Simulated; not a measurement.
Species: Te II. Configuration: [Kr] 4d10 5s2 5p3.

All-electron calculation, scalar-relativistic Kohn-Sham, PBE, spin-unpolarised, spherical densities, point nucleus. Program: a radial shooting solver on a logarithmic mesh with Libxc functionals.

Energy parts (hartree):
part                        energy
total                  -6794.12412
kinetic                 7118.74095
electron-nucleus      -16418.78663
Hartree                 2681.17341
exchange-correlation    -175.25185

Orbitals (lengths in bohr, moments of r in powers of bohr; r(90%) holds 90 % of the orbital's charge):
orbital,occ.,eigenvalue (hartree),<r>,<r^4>,r(90%),<1/r>
1s,2,-1162.692,0.02781,2.871e-06,0.0500,55.58
2s,2,-178.5816,0.1198,0.0004926,0.185,12.72
2p,6,-160.3413,0.1048,0.0003555,0.170,12.18
3s,2,-35.80595,0.3221,0.02141,0.473,4.545
3p,6,-29.87734,0.3202,0.02254,0.481,4.323
3d,10,-20.91568,0.2968,0.01994,0.467,4.088
4s,2,-6.37386,0.7646,0.6449,1.10,1.822
4p,6,-4.53702,0.8210,0.9051,1.20,1.664
4d,10,-1.86233,0.9704,2.144,1.49,1.369
5s,2,-0.86152,2.032,33.13,2.96,0.6386
5p,3,-0.50284,2.482,78.87,3.68,0.5161

The highest occupied level is 5p at -13.683 eV. The density falls to 0.001 e/bohr^3 at r = 4.25 bohr. For comparison, the ionisation energy in NIST's Atomic Spectra Database is 18.6 eV (measured). In exact Kohn-Sham theory the highest level is minus the ionisation energy, but local and semilocal functionals leave it too shallow, through self-interaction and a potential that decays too fast; potentials with the right tail come closer. Summed over all electrons, <r^2> = 49.52 bohr^2, which gives a Langevin (diamagnetic) susceptibility term of -39.2 x 10^-6 cm^3/mol.

Beside tabulated values, note that spin-unpolarised runs miss the spin-polarisation part of the exchange energy of open shells.

Timing: the calculation behind this took 0.12 s (wall time) on one thread (processor not recorded).
